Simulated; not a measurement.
Species: the thorium ion Th2+. Configuration: [Rn] 5f1 6d1.

Method: scalar-relativistic Kohn-Sham, r2SCAN, spin-unpolarised, spherical densities, finite nucleus; meta-GGA in the generalised Kohn-Sham scheme; Fermi nuclear charge, rms radius 5.7848 fm; computed with a radial shooting solver on a logarithmic mesh with Libxc functionals.

Energy parts (Ry):
| part | energy |
|---|---|
| total | -52871.8841 |
| kinetic | 61565.1530 |
| electron-nucleus | -133218.8537 |
| Hartree | 19689.2003 |
| exchange-correlation | -907.3836 |

Orbitals (lengths in bohr, moments of r in powers of bohr; <r^-3> diverges for s and p1/2; r(90%) holds 90 % of the orbital's charge):
orbital  occ.  eigenvalue (Ry)  r(90%)       <r^4>  <r^-3>      <r^2>
1s          2        -8088.181  0.0261   2.204e-07       -  0.0002786
2s          2        -1503.009  0.0924  0.00003049       -   0.004173
2p          6        -1258.475  0.0897  0.00002718   43300   0.003690
3s          2        -378.2123   0.224    0.001075       -    0.02669
3p          6        -309.6721   0.234    0.001264   10440    0.02841
3d         10        -247.8734   0.220   0.0009765    1179    0.02365
4s          2        -96.16646   0.474     0.02202       -     0.1240
4p          6        -73.67088   0.514     0.03026    2707     0.1439
4d         10        -50.16495   0.548     0.03857   277.7     0.1580
4f         14        -25.03905   0.576     0.04700   61.04     0.1611
5s          2        -21.72515   0.988      0.4202       -     0.5468
5p          6        -14.89029    1.12      0.6905   611.5     0.6938
5d         10         -7.43475    1.36       1.496   50.48     0.9888
6s          2         -4.17633    2.22       10.61       -      2.721
6p          6         -2.53995    2.73       23.97   98.24      4.038
6d          1         -0.98088    4.26       139.4   4.706      9.303
5f          1         -0.96619    2.73       26.32   4.094      3.417

The highest occupied level is 5f at -13.146 eV. The electron density at the nucleus is 5.725e+06 e/bohr^3 (large components only). Summed over all electrons, <r^2> = 62.97 bohr^2, which gives a Langevin (diamagnetic) susceptibility term of -49.9 x 10^-6 cm^3/mol.

The run behind this needed 0.16 s on one thread (processor not recorded).
